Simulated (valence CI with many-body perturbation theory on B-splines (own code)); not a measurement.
Results of a calculation; reference values are marked as such.
**From CI to CI+MBPT in Rn⁷⁸⁺**

Method: valence CI with perturbative core correlation (CI+MBPT): six valence electrons over a frozen Dirac-Fock core [He], radial functions for each j: 9 s, 9 p, 8 d, 6 f, 3 g, 1 h, with the one-electron correlation potential Σ1, the two-electron term Σ2, the three-electron term Σ3, Breit, model QED; selected CI, second order for the rest, scaled by the run's own slope (own B-spline code, finite nucleus).

The last digits are not significant, and no measured levels were compared; by estimate large intervals hold to a few tenths of a per cent, small ones and those within an open d or f shell to about a per cent. Among the levels kept, up to 1900 cm⁻¹ of a level comes from second order outside the variational space, and about a tenth of that is noise between levels of different J, which matters for small intervals.

Each rung adds one term. CI alone is the Dirac-Coulomb CI over the frozen core; QED comes last and gives the full result, which names the levels. Energies are above (2s^2 2p1/2^2 2p3/2^2) J=2 on the same rung, in × 10³ cm⁻¹.

Levels are named by their leading jj configuration (3d3/2^4 stands for four electrons in 3d with j = 3/2), which in mixed levels can hold well under half, so a name can repeat and another be missing.

```csv
Level,CI alone
(2s^2 2p1/2^2 2p3/2^2) J=0,506.08
(2s^2 2p1/2 2p3/2^3) J=1,23109
(2s^2 2p1/2 2p3/2^3) J=2,23358
(2s 2p1/2^2 2p3/2^3) J=2,27383
(2s 2p1/2^2 2p3/2^3) J=1,28192
(2s^2 2p3/2^4) J=0,46707
(2s 2p1/2 2p3/2^4) J=0,50616
(2s 2p1/2 2p3/2^4) J=1,51022
(2p1/2^2 2p3/2^4) J=0,55907
(2s^2 2p1/2^2 2p3/2 3s) J=2,94248
(2s^2 2p1/2^2 2p3/2 3s) J=1,94331
(2s^2 2p1/2^2 2p3/2 3p1/2) J=1,95493
(2s^2 2p1/2^2 2p3/2 3p1/2) J=2,95528
(2s^2 2p1/2^2 2p3/2 3p3/2) J=3,102184
(2s^2 2p1/2^2 2p3/2 3p3/2) J=1,102182
(2s^2 2p1/2^2 2p3/2 3p3/2) J=2,102463
```

Question: What do these energies become with core correlation, Breit and QED?

Answer: (2s^2 2p1/2^2 2p3/2^2) J=0 619.14 (+113.05); (2s^2 2p1/2 2p3/2^3) J=1 22903 (-206.13); (2s^2 2p1/2 2p3/2^3) J=2 23049 (-309.21); (2s 2p1/2^2 2p3/2^3) J=2 27086 (-296.53); (2s 2p1/2^2 2p3/2^3) J=1 27934 (-257.21); (2s^2 2p3/2^4) J=0 46270 (-436.72); (2s 2p1/2 2p3/2^4) J=0 50125 (-490.33); (2s 2p1/2 2p3/2^4) J=1 50463 (-558.58); (2p1/2^2 2p3/2^4) J=0 55382 (-524.39); (2s^2 2p1/2^2 2p3/2 3s) J=2 94162 (-85.77); (2s^2 2p1/2^2 2p3/2 3s) J=1 94252 (-79.49); (2s^2 2p1/2^2 2p3/2 3p1/2) J=1 95426 (-67.38); (2s^2 2p1/2^2 2p3/2 3p1/2) J=2 95431 (-97.31); (2s^2 2p1/2^2 2p3/2 3p3/2) J=3 102006 (-178.02); (2s^2 2p1/2^2 2p3/2 3p3/2) J=1 102014 (-168.04); (2s^2 2p1/2^2 2p3/2 3p3/2) J=2 102301 (-161.89).

Question: How does the ionisation energy move along the ladder, and which term matters most?

Answer: CI alone 22627, + Σ1 22627, + Σ2 22628, + Σ3 22627, + Breit 22602, + QED 22598 eV. The largest step is Breit, -25 eV. NIST lists 22600 ± 120 eV (theoretical).

Timing: the run behind this took 6.6 min on one thread of Intel Xeon at 2.3 GHz. The host was shared with other jobs.
